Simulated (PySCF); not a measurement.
# SiGeH5ClO

The system: SiGeH5ClO, a small molecule; neutral, singlet. The structure, one conformer, was relaxed in the gas phase by PBE0-D3(BJ)/def2-SVP. No frequency run checks that it is a minimum.

SMILES: Cl[SiH2][O][GeH3]

```xyz
9

Si   -1.592    0.511   -0.183
O     0.006    0.627    0.156
Ge    1.420   -0.468    0.104
Cl   -1.969   -1.347   -1.040
H    -1.992    1.549   -1.168
H    -2.407    0.599    1.057
H     1.654   -0.888   -1.355
H     1.127   -1.682    1.001
H     2.581    0.373    0.648
```
Atom numbers follow the order of the file, from 1.

Shieldings: GIAO PBE0/pcSseg-2. Shifts are against computed references at the same level: H TMS (σ 31.24 ppm), Si TMS (σ 341.3 ppm). Core levels by delta-SCF with SCAN, pcX-2 on the ionised atom and pcseg-1 elsewhere, spin-free X2C (2p3/2 is the spin-free 2p value less a third of a first-order spin-orbit splitting); from the vacuum level, for chosen atoms.

Give the NMR and core-level values of the distinct atoms.


```tsv
atoms	bonded to	σ (ppm)	δ (ppm)	core level (eV)
Si1	1 Cl + 1 O + 2 H	358.8	-17.5	2p3/2 108.25
O2	1 Ge + 1 Si	296.9	-	1s 537.78
Ge3	1 O + 3 H	1422.7	-	-
Cl4	1 Si	894.3	-	2p3/2 205.91
H5	1 Si	25.67	5.57	-
H6	1 Si	25.67	5.58	-
H7 H8 H9	1 Ge	26.03	5.22	-
```

Values are those of this one static structure, with the three H of a rotating XH3 group averaged; atoms that internal rotation interchanges would show their mean in an NMR spectrum.

By CAM-B3LYP/def2-SVPD (TDDFT singlets, Tamm-Dancoff triplets, ionisation by delta-SCF), where does absorption start, and what does vertical ionisation take?

The first singlet with intensity lies at 7.70 eV (f 0.012); what lies below it is dark. The lowest singlet lies at 7.14 eV (f 0.001), the strongest of the first 6 at 8.18 eV (f 0.082), the lowest triplet at 6.76 eV; vertical ionisation takes 10.78 eV.

Shieldings and excitations lack spin-orbit coupling, which matters at and next to atoms heavier than Zn.

The 3 runs behind this took 2.2 min in all, one thread each of Arm Neoverse V1 on a shared host, launched as `OMP_NUM_THREADS=1 python cluster_run.py task.json out`.
